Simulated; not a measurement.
A set of 12 reactions (group exchange), with CCSD(T)/CBS values in kJ/mol:

```tsv
reaction	ΔE
`Cl[SiH](Cl)Cl` + `CC` → `CC[SiH](Cl)Cl` + HCl	88.7
`O[B](F)[InH2]` + `[SiH3][SiH3]` → `OB(F)[SiH2][SiH3]` + `[InH3]`	1.1
`FC1N=C1[TeH]` + `OCF` → `OC(F)[TeH]` + `FC1C=N1`	35.1
`[SeH]C1C[SiH2]1` + `C[SiH](F)Cl` → `C[Si](F)(Cl)[SeH]` + `C1C[SiH2]1`	-104.6
`OBOBF` + `N=C[SiH3]` → `N=C([SiH3])BO` + `OBF`	98.7
`[F][Zn][CH2]S` + `FC[SiH3]` → `[F][Zn][CH2][SiH3]` + `FCS`	-51.6
`O=CCO` + `CC(F)(F)F` → `O=CCC(F)(F)F` + CH₃OH	34.9
`C#CC(=O)O` + `C=C` → `C#CC=C` + `O=CO`	-21.0
`C[SiH2][Al]([F])[Cl]` + `FC(F)Cl` → `C[SiH2][Al]([F])[F]` + `FC(Cl)Cl`	-6.7
`[SeH]C1CC=N1` + `N=C(O)[SiH3]` → `N=C(O)[SiH2][SeH]` + `C1=NCC1`	-85.1
`[Cl][In]([Br])[Br]` + `NC(O)(F)F` → `[NH2][In]([Br])[Br]` + `OC(F)(F)Cl`	140.4
`C#CC[SeH]` + `CBO` → `CB(O)[SeH]` + `C#CC`	-120.3
```

Isolated molecules relaxed with PBE0-D4/def2-TZVP; ΔE leaves out vibrations. CCSD(T)/CBS is the MP2 limit (def2-TZVPP, def2-QZVPP) plus CCSD(T) − MP2 in def2-TZVPP, frozen cores. This one scheme is used for every species. Functionals use def2-TZVPP. def2 core potentials past Kr. For Br, In, Se, Te outer-core shells are correlated without core-valence functions, which leaves a few kJ/mol of doubt a bond. Scalar relativity is left out up to krypton. One conformer a species, not always the lowest.

Problem. Give the mean, mean absolute and largest difference (level minus CCSD(T)/CBS, kJ/mol) for: PBE-D4, r2SCAN-D4, PBE0-D4, ωB97X-V, ωB97M-V, B2PLYP, PBE, r2SCAN, HF/def2-TZVPP, SCS-MP2/def2-TZVPP, CCSD/def2-TZVPP, CCSD(T)/def2-TZVPP, HF/def2-QZVPP, SCS-MP2/def2-QZVPP. (Best estimate.)

Solution. The calculation gave: 
```
             level  mean  mean absolute  largest
            PBE-D4  -1.2            3.6     -8.3
         r2SCAN-D4   0.3            4.3     11.5
           PBE0-D4  -0.1            4.2     12.3
           ωB97X-V   1.3            2.4     10.5
           ωB97M-V   0.8            2.4      9.0
            B2PLYP   2.3            2.6      5.6
               PBE  -0.3            3.5     -7.0
            r2SCAN   0.6            4.4     11.4
     HF/def2-TZVPP   8.1           10.6     36.2
SCS-MP2/def2-TZVPP   2.4            3.1      7.6
   CCSD/def2-TZVPP   2.0            3.0      7.9
CCSD(T)/def2-TZVPP   1.1            2.6      5.9
     HF/def2-QZVPP   8.3           10.5     35.5
SCS-MP2/def2-QZVPP   1.9            3.0      6.0
```

The largest T1 diagnostic in the set is 0.016, for `C#CC(=O)O` (customary mark 0.02).

CCSD(T)/CBS is a level of theory with its own doubt, and the functionals carry their triple-zeta basis error, so these figures describe this set and don't rank the functionals.

Wall times of runs on species here (2 to 11 atoms): PBE-D4/def2-TZVPP single point (48 runs), 0.25 to 11 s each on 2 to 4 threads; r2SCAN-D4/def2-TZVPP single point (48 runs), 0.6 to 16 s each on 2 to 4 threads; B97M-V/def2-TZVPP single point (42 runs), 0.7 to 25 s each on 2 to 4 threads; MP2/def2-QZVPP single point (37 runs), 4.3 to 46 s each on 2 to 4 threads, plus one NVIDIA H100 GPU for 2 of the runs; CCSD(T)/def2-TZVPP single point (46 runs), 0.25 s to 7.1 min each on 2 to 4 threads, plus one NVIDIA H100 GPU for 2 of the runs; PBE0-D4/def2-TZVP vibrational analysis (41 runs), 1.5 s to 7.3 min each on 2 to 4 threads. They ran on various AMD EPYC, Arm Neoverse and Intel Xeon processors (where recorded). Some hosts and some GPUs were shared with other jobs. The program was a development build.
